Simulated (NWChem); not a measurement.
|  | SMILES | formula | geometry optimised at |
|---|---|---|---|
| A | [Sn]([Cl])[I] | SnICl, singlet | PBE0/def2-SVP |
| B | [OH][Al]([OH])[Br] | AlH2O2Br | B3LYP/6-31G* (spherical d) |
| C | [F][GeH2][F] | GeH2F2 | PBE0/def2-SVP |
| D | C1O[Si@H](O)C=1 | C2H4O2Si | PBE0/def2-SVP |

### Question
Rank by dipole moment, lowest first, as NWChem gives it at PBE0/def2-SVP; def2 core potentials past Kr. Flexible species stand in one conformer each, which need not be the lowest.

### Answer
B (0.96 D), D (1.78 D), C (2.58 D), A (3.05 D)
